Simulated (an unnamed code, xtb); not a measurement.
Relative energy of two isomers of C3H6Al2

We compare a, `[CH]1=[CH][AlH][CH2][AlH]1`, a singlet, with b, `[CH3][AlH][C]#[C][AlH2]`, a singlet. Both are isolated molecules in the gas phase, relaxed with B3LYP-D3(BJ)/def2-SVP.

a (Å):

```xyz
11

C    -2.1645    0.1837    0.6990
C    -2.0664   -0.8215   -0.2237
C    -0.1002    1.3292   -1.3437
Al   -0.7017   -0.5170   -1.6091
Al   -0.9156    1.6764    0.4042
H    -2.8922    0.0743    1.5202
H    -2.7188   -1.7034   -0.1115
H    -0.1928   -1.6019   -2.6515
H    -0.6234    1.9635   -2.0905
H     0.9742    1.5437   -1.4631
H    -0.6269    2.8498    1.4349
```

b (Å):

```yaml
atoms:
  - { symbol: C, position_ang: [-3.5633, -0.2311, -1.3355] }
  - { symbol: C, position_ang: [-0.6492, 0.9728, -0.2524] }
  - { symbol: C, position_ang: [0.5330, 0.7692, 0.0460] }
  - { symbol: Al, position_ang: [-2.4880, 1.2786, -0.7191] }
  - { symbol: Al, position_ang: [2.3627, 0.4627, 0.5107] }
  - { symbol: H, position_ang: [-3.0935, -0.7163, -2.2093] }
  - { symbol: H, position_ang: [-4.5904, 0.0530, -1.6147] }
  - { symbol: H, position_ang: [-3.6279, -1.0067, -0.5514] }
  - { symbol: H, position_ang: [-3.0394, 2.7545, -0.5747] }
  - { symbol: H, position_ang: [3.4700, 0.6039, -0.6078] }
  - { symbol: H, position_ang: [2.7185, 0.0730, 2.0003] }
```

Runs give these differences E(b) − E(a): GFN2-xTB −26.1 kJ/mol; HF/STO-3G +51.0 kJ/mol (at GFN2-xTB geometries); r2SCAN-D4/def2-SVP +78.4 kJ/mol (at GFN2-xTB geometries).

Task: Estimate which is lower in electronic energy at CCSD(T)/def2-SVP + ΔMP2/def2-TZVPP, and by roughly how much.

Result: The CCSD(T)/def2-SVP + ΔMP2/def2-TZVPP calculation puts structure a lower, by 53.7 kJ/mol.

Level by level:

```
                             level               geometry  E(b) − E(a) (kJ/mol)  departure from the last row (kJ/mol)  job, with rough time for the two
                          GFN2-xTB               GFN2-xTB                   −26.1                                 −79.9              optimisation
                         HF/STO-3G               GFN2-xTB                   +51.0                                  −2.7              single point, 0.32 s
                r2SCAN-D4/def2-SVP               GFN2-xTB                   +78.4                                 +24.7               single point, 4.5 s
             B3LYP-D3(BJ)/def2-SVP  B3LYP-D3(BJ)/def2-SVP                   +63.6                                  +9.8                optimisation, 74 s
                       HF/def2-SVP  B3LYP-D3(BJ)/def2-SVP                   +30.2                                 −23.5           part of the CCSD(T) run
                      MP2/def2-SVP  B3LYP-D3(BJ)/def2-SVP                   +48.0                                  −5.7           part of the CCSD(T) run
                  CCSD(T)/def2-SVP  B3LYP-D3(BJ)/def2-SVP                   +51.1                                  −2.7                      single point
CCSD(T)/def2-SVP + ΔMP2/def2-TZVPP  B3LYP-D3(BJ)/def2-SVP                   +53.7                                                      single point, 28 s
```

As drawn, b has 1 C≡C, 1 Al–H in place of 1 C=C, 1 C–Al, 1 C–H. Structure a has a 5-membered ring, b no ring.

GFN2-xTB puts the two in the other order. The largest departure from CCSD(T)/def2-SVP + ΔMP2/def2-TZVPP is that of GFN2-xTB, 79.9 kJ/mol. A small imaginary or near-zero mode remains, so no thermal terms are given. The last row adds to CCSD(T) the change of the MP2 difference between the two basis sets, here +2.7 kJ/mol.

The correlated steps freeze 13 core orbitals. Run with the unnamed code, xtb 6.7.1; the last row on 2 threads of Arm Neoverse V2 on a shared host.
